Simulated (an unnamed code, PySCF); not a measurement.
Species: thallium atom, Tl, net charge 0, doublet state.

Quantity: electron affinity (to the triplet state of charge -1; a negative value means that the extra electron is unbound and the number depends on the basis; each state is the SCF solution reached for its spin), in eV. Cores are frozen in the correlated levels unless marked. Open shells are spin-unrestricted. No spin-orbit coupling. Frozen are the shells of the preceding noble gas and the d and f shells that filled before the atom's block. Past Kr the def2 sets carry scalar-relativistic core potentials. Anions need diffuse functions: def2-D sets add few. 

```csv
level,program,electron affinity (eV)
r2SCAN/def2-TZVPD,unnamed code,0.35
M06-2X/def2-TZVPD,PySCF,0.09
CAM-B3LYP/def2-TZVPD,unnamed code,0.21
SCS-MP2/def2-SVPD,unnamed code,-0.15
SCS-MP2/def2-QZVPPD,unnamed code,(withheld)
```

**Question.** Some entries are withheld; supply them.

**Answer.** 
- SCS-MP2/def2-QZVPPD, electron affinity (eV): 0.11

The unnamed code is a quantum-chemistry and plane-wave program.
